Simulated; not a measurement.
input.yaml

```yaml
crystal:
  periodic: [false, false, false]
  atoms:
    - { symbol: Sn, position_ang: [-0.591318, 0.167427, -1.642904] }
    - { symbol: Cl, position_ang: [1.743549, -0.376104, -1.688705] }
    - { symbol: H, position_ang: [-1.077303, 0.082234, -3.280161] }
    - { symbol: H, position_ang: [-1.361102, -1.011378, -0.684498] }
    - { symbol: H, position_ang: [-0.696786, 1.752228, -1.021531] }
    - { symbol: H, position_ang: [1.135885, -0.09568, 0.859315] }
    - { symbol: C, position_ang: [0.39863, -0.121358, 1.655851] }
    - { symbol: H, position_ang: [-0.089126, -1.105317, 1.672312] }
    - { symbol: H, position_ang: [-0.360005, 0.659849, 1.510096] }
    - { symbol: H, position_ang: [0.897376, 0.048098, 2.620326] }
basis:
  gaussian: { orbitals: def2-SVP }
hamiltonian:
  xc: r2scan
relax:
  f_tol: 0.03
  max_steps: 50
output:
  orbitals: {}
```

Launched with:

```bash
$ dft run input.yaml --threads 2 --pin off --max-ram 3072MiB --backend cpu --events-out ev --progress --plain --runs-dir out
```

Hardware: 2 threads of Arm Neoverse N1 (shared host).

Question: Roughly how long does this run take, and how much memory?

Answer: 42 s, with a peak of 0.15 GiB, for 8 ionic steps.
